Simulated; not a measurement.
Reactions of AlH7OSi2, SMILES `O[SiH2][AlH][SiH3]`.

Gas-phase electronic energies from the program, PBE0-D4/def2-TZVP geometries. CCSD(T)/CBS is the MP2 limit (def2-TZVPP, def2-QZVPP) plus CCSD(T) − MP2 in def2-TZVPP, frozen cores. This one scheme is used for every species. Functionals use def2-TZVPP. For Br outer-core shells are correlated without core-valence functions, which leaves a few kJ/mol of doubt a bond. Scalar relativity is left out up to krypton. Each species was taken in one conformer, which may not be the lowest. Close contacts that the SMILES don't draw, and that count in the energies: B···N 1.81 Å in `NC1=NCB1`; N···B 1.89 Å in `B1C=NC1`.

```
                                                                         reaction  B2PLYP (eV)  ωB97M-V (eV)  CCSD(T)/CBS(def2) (eV)
`O[SiH2][AlH][SiH3]` + `C#C[SiH2]B(C)F` → `C#C[SiH2][AlH][SiH3]` + `CB(F)[SiH2]O`        -0.15         -0.27                   -0.20
         `O[SiH2][AlH][SiH3]` + `CN[SiH3]` → `CN([SiH3])[SiH2]O` + `[AlH2][SiH3]`        -0.84         -0.91                   -0.86
    `O[SiH2][AlH][SiH3]` + `C=N[SiH2]Br` → `[SiH3][AlH][Br]` + `C=N[SiH2][SiH2]O`        -0.80         -0.80                   -0.78
       `O[SiH2][AlH][SiH3]` + `NC1=NCB1` → `[NH2][Al]([SiH3])[SiH2]O` + `B1C=NC1`        -0.93         -0.89                   -1.00
  `O[SiH2][AlH][SiH3]` + `C=[CH][AlH2]` → `C=[C]([AlH2])[SiH2]O` + `[AlH2][SiH3]`        -0.20         -0.27                   -0.21
                `O[SiH2][AlH][SiH3]` + ethanol → `C[CH2][AlH][SiH3]` + `O[SiH2]O`        -2.00         -2.04                   -2.01
      `O[SiH2][AlH][SiH3]` + `B[SiH](O)F` → `B[SiH](O)[SiH3]` + `O[SiH2][AlH][F]`        -0.38         -0.37                   -0.37
    `O[SiH2][AlH][SiH3]` + `CC#C[SiH3]` → `O[SiH2]C#C[SiH3]` + `[CH3][AlH][SiH3]`        -0.71         -0.73                   -0.71
   `O[SiH2][AlH][SiH3]` + `CO[SiH](O)Cl` → `CO[SiH](Cl)O[SiH3]` + `O[SiH2][AlH2]`        -1.04         -1.03                   -1.00
```

Largest T1 diagnostic: 0.015, for `C#C[SiH2][AlH][SiH3]`.

Wall-clock times of runs on species here (7 to 14 atoms): PBE0-D4/def2-TZVPP single point (27 runs), 0.9 to 11 s each on 2 to 4 threads, plus one NVIDIA H100 GPU for 2 of the runs; B97M-V/def2-TZVPP single point (20 runs), 3.2 to 14 s each on 2 to 4 threads; PBE0-D4/def2-TZVP relaxation (27 runs), 5.5 s to 3.1 min each on 2 to 4 threads, plus one NVIDIA H100 GPU for 3 of the runs; PBE0-D4/def2-TZVP vibrational analysis (20 runs), 27 s to 4 min each on 2 to 4 threads. They ran on various AMD EPYC, Arm Neoverse and Intel Xeon processors (where recorded). Some hosts and some GPUs were shared, so the times are rough. The program was a development build.
